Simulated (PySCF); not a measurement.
Unknown compound

The spectra below were simulated for a compound C5H9FO3Si.

¹H NMR (600 MHz, computed): δ 5.63 (br s, 1H), 5.43 (s, 1H), 5.20 (m, 2H), 5.18 (m, 2H), 2.08 (s, 3H).

¹³C{¹H} NMR (computed): δ 176.7 (C), 170.9 (C), 103.9 (CH), 78.4 (CH2), 26.2 (CH3).

[PySCF: coordinates at the GFN2-xTB level; GIAO PBE0/pcSseg-1 shieldings; single conformer; one averaged value for each set of equivalent atoms; non-relativistic Hamiltonian; gas phase]

Chemical shifts δ = σref − σ; TMS for ¹H (31.72 ppm), ¹³C (186.93 ppm), all at this level.

Deduce the structure.

Answers


The formula gives 2 degrees of unsaturation (no ring in the answer). 5 carbon signals for 5 carbons: no two carbons are equivalent. Carbon types of the structure: 2 × C, 1 × CH, 1 × CH2, 1 × CH3, leaving 3 H on heteroatoms. δC 176.7: alkene carbon bearing oxygen; an sp2 carbon further deshielded by the attached heteroatom. δC 170.9: carboxylic acid carbon; lone-pair donation from the attached heteroatom keeps it upfield of a ketone carbonyl. δC 103.9: β carbon of an enol-ether or enamine type C=C; the O or N lone pair pushes π density onto this β carbon and shields it. δC 78.4: sp3 CH2 bonded to F and Si; deshielded by the electronegative neighbour. δH 5.43: hydrogen on a β carbon of an enol-ether or enamine type C=C; attached to an sp2 carbon and in the plane of the double bond. δH 5.18: hydrogen on an sp3 CH2 bonded to F and Si; its carbon carries F, hence the downfield position. δH 2.08: hydrogen on an allylic methyl carbon; allylic position.

The compound is `C(/C=C(/C)O[SiH2]CF)(=O)O`.

The shifts were computed for this structure.

OH/NH shifts are gas-phase values; hydrogen bonding in solution moves them, usually downfield. Splittings by ¹⁹F in the carbon and heteronuclear signals aren't shown, as no couplings were computed. Shifts are as computed. Against solution values, carbons near 30 ppm lie about +3 ppm off and those near 130 ppm about +5 ppm. Of 1211 compounds with measured shifts, 218 miss one by over three times the rms of a fit or turn the order of signals round; such compounds aren't used in these exercises. Hydrogen bonding in solution deshields acid and N–H amide carbonyl carbons by as much as 10 ppm beyond these values. Multiplicities follow the n + 1 count of equivalent neighbours, as no J values were calculated; m marks all less simple cases, F and P coupling included.

The PBE0/pcSseg-1 NMR shielding run behind this (19 atoms in its input) took 39 s (wall time) on one thread of Arm Neoverse V2, with a peak memory of 1.1 GiB. The host was shared, so the time is rough.
